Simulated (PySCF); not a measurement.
**A fit for the $^{15}$N shielding**

GIAO PBE0/pcSseg-1 on GFN2-xTB geometries (PySCF 2.14, gas phase, non-relativistic):

| SMILES | Hirshfeld charge (e) of N | σ(N) (ppm) |
| --- | --- | --- |
| CC[C@@H]1C[C@@H](C#N)[C@H]1F | -0.227 | -39.8 |
| CC[Si@@H]1C[C@H](C#N)[C@@H]1F | -0.230 | -38.9 |
| CC[C@@H]1OC[C@@H](C#N)[C@H]1F | -0.219 | -42.6 |
| CC[C@@H]1C[C@H](C#N)[Si@H]1F | -0.249 | -31.0 |
| CC[C@@H]1C[C@H](C#N)C[C@@H]1F | -0.235 | -29.5 |
| C[C@@H]1C[C@@H](C#N)[C@H]1F | -0.227 | -40.0 |
| CC(C)[C@@H]1C[C@H](C#N)[C@H]1F | -0.231 | -35.3 |
| CC[C@@H]1C(=O)[C@@H](C#N)[C@@H]1F | -0.215 | -45.3 |
| CCO[C@@H]1C[C@H](C#N)[C@H]1F | -0.228 | -35.5 |
| CC[C@@H]1C=C(C#N)[C@H]1F | -0.206 | -61.1 |
| CC[C@@H]1C[C@@H](C#N)[C@H]1[SiH2]F | -0.225 | -33.6 |

**Question.** Fit σ(N) as a line in the Hirshfeld charge of N. How well does it hold?

**Answer.** σ = -192.2 − 675.0 x, with x in e; correlation -0.86, rms deviation 4.2 ppm, largest 7.9 ppm at `CC[C@@H]1C=C(C#N)[C@H]1F`. A charge says how many electrons sit at the atom, not how easily they circulate, so such a line holds only within like compounds.

**Question.** A further member, `CC[C@@H]1C[C@H](C#N)[C@@H](F)[SiH2]1`, has x = -0.231. What does the line predict, and what does the calculation give?

**Answer.** The line gives -36.3 ppm; the calculation -31.2 ppm, a difference of 5.1 ppm, within the usual scatter of the fit.

Cost: 12 timed runs behind this (PBE0/pcSseg-1 NMR shielding; inputs of 16 to 22 atoms) took 24 to 56 s of wall time each (median 42 s), on one thread of Arm Neoverse V1 or Arm Neoverse V2. The hosts were shared with other jobs.
